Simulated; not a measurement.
Bh XII, configuration [Rn] 5f10 (the NIST ground configuration). Calculated with a radial shooting solver on a logarithmic mesh with Libxc functionals: non-relativistic Kohn-Sham, PW91, spin-unpolarised, spherical densities, point nucleus; relativity is left out, which matters for an element this heavy.

Local quantities along the radius. ELF = 1/(1 + alpha^2) is the electron localisation function; alpha = (tau - tau_W)/tau_unif compares the Pauli kinetic energy density with that of the uniform gas; r v_xc is r times the local exchange-correlation potential (hartree bohr); s = |grad rho|/(2 (3 pi^2)^(1/3) rho^(4/3)) is the reduced gradient; -r V(r) is the screened charge that the Kohn-Sham potential presents (atomic units).

r (bohr)     ELF    alpha     r v_xc       s  -r V(r)
0.0009966  0.999  0.02773    -0.1261  0.3861    106.3
0.001351   0.999  0.03071    -0.1545  0.3958    106.1
0.001831   0.999  0.03527    -0.1906  0.4092    105.7
0.002461   0.998  0.04233    -0.2341  0.4274    105.3
0.003336   0.997  0.05455    -0.2875  0.4533    104.6
0.004521   0.994  0.07689    -0.3485  0.4895    103.8
0.006078   0.986   0.1202    -0.4112  0.5380    102.7
0.008237   0.954   0.2193    -0.4718  0.6021    101.3
0.01116    0.825   0.4604    -0.5198  0.6642    99.42
0.01501    0.520   0.9603    -0.5518  0.6512    97.09
0.02034    0.338    1.400    -0.5889  0.4573    94.06
0.02757    0.487    1.027    -0.7070  0.2721    90.33
0.03706    0.688   0.6736    -0.8581  0.3026    85.89
0.05023    0.618   0.7869    -0.9386  0.4055    80.37
0.06808    0.398    1.231    -0.9694  0.3404    73.88
0.09153    0.540   0.9230     -1.137  0.2183    66.77
0.124      0.638   0.7527     -1.271  0.3446    58.74
0.1681     0.364    1.323     -1.227  0.3216    50.19
0.226      0.593   0.8279     -1.454  0.1881    41.95
0.3063     0.662   0.7147     -1.490  0.4566    34.01
0.4151     0.247    1.745     -1.212  0.3865    26.96
0.5626     0.672   0.6991     -1.506  0.2404    21.18
0.7564     0.542   0.9190     -1.419  0.5302    16.72
1.025      0.388    1.257     -1.227  0.5596    13.88
1.389      0.681   0.6843     -1.091  0.9131    12.47
1.868      0.507   0.9865    -0.6359   2.438    11.67
2.532      0.033    5.423    -0.6389   9.576    11.64
3.431      0.000    124.2  -0.003718   68.22    11.00

On this mesh the ELF has minima near r = 0.020, 0.068, 0.17, 0.42, 0.88 bohr, which separate the shells, and maxima near 0.043 (0.69), 0.11 (0.64), 0.26 (0.71), 0.65 (0.68), 1.4 (0.68).

Cost: the run behind this took 0.14 s of wall time on one thread (processor not recorded).
